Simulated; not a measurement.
All-electron atom: Ac LVIII in [Ar] 3d10 4s2 4p2. All-electron calculation, Dirac Kohn-Sham, BLYP, spin-unpolarised, spherical densities, finite nucleus; open shells fill j = l - 1/2 first; Fermi nuclear charge, rms radius 5.6697 fm. Program: a radial shooting solver on a logarithmic mesh with Libxc functionals.

Normalised radial functions P(r) = r R(r) (large component), r in bohr:

r,3p3/2,3d3/2,4s1/2
0.00165,0.0269,0.0007,0.4131
0.002081,0.0409,0.0012,0.4691
0.002645,0.0628,0.0021,0.5270
0.003362,0.0957,0.0037,0.5798
0.004274,0.1446,0.0064,0.6201
0.00539,0.2131,0.0111,0.6372
0.006853,0.3137,0.0197,0.6186
0.008711,0.4533,0.0350,0.5468
0.01099,0.6324,0.0607,0.4109
0.01397,0.8652,0.1065,0.1904
0.01775,1.1357,0.1843,-0.1085
0.02257,1.4099,0.3123,-0.4551
0.02846,1.6140,0.5060,-0.7684
0.03618,1.6580,0.8028,-0.9572
0.046,1.4030,1.2116,-0.8719
0.05801,0.7761,1.6979,-0.4406
0.07375,-0.2528,2.2251,0.3117
0.09375,-1.4572,2.6392,1.0819
0.1192,-2.4312,2.7649,1.3804
0.1503,-2.7625,2.4981,0.8448
0.1911,-2.3495,1.8633,-0.4549
0.2429,-1.4736,1.0943,-1.7614
0.3063,-0.6743,0.4915,-2.1995
0.3894,-0.1986,0.1475,-1.6432
0.495,-0.0347,0.0272,-0.7514
0.6293,-0.0032,0.0027,-0.1995
0.7936,-0.0001,0.0001,-0.0304
1.009,0.0000,0.0000,-0.0019

3p3/2: eigenvalue -6939.6 eV, 1 radial node at r = 0.0699 bohr, <r> = 0.159 bohr, 90 % of the charge inside 0.238 bohr. 3d3/2: eigenvalue -6456.5 eV, 0 radial nodes, <r> = 0.137 bohr, 90 % of the charge inside 0.212 bohr. 4s1/2: eigenvalue -3923.7 eV, 3 radial nodes at r = 0.0164, 0.0673, 0.177 bohr, <r> = 0.302 bohr, 90 % of the charge inside 0.427 bohr.

Time and hardware: the run behind this needed 0.1 s on one thread (processor not recorded).
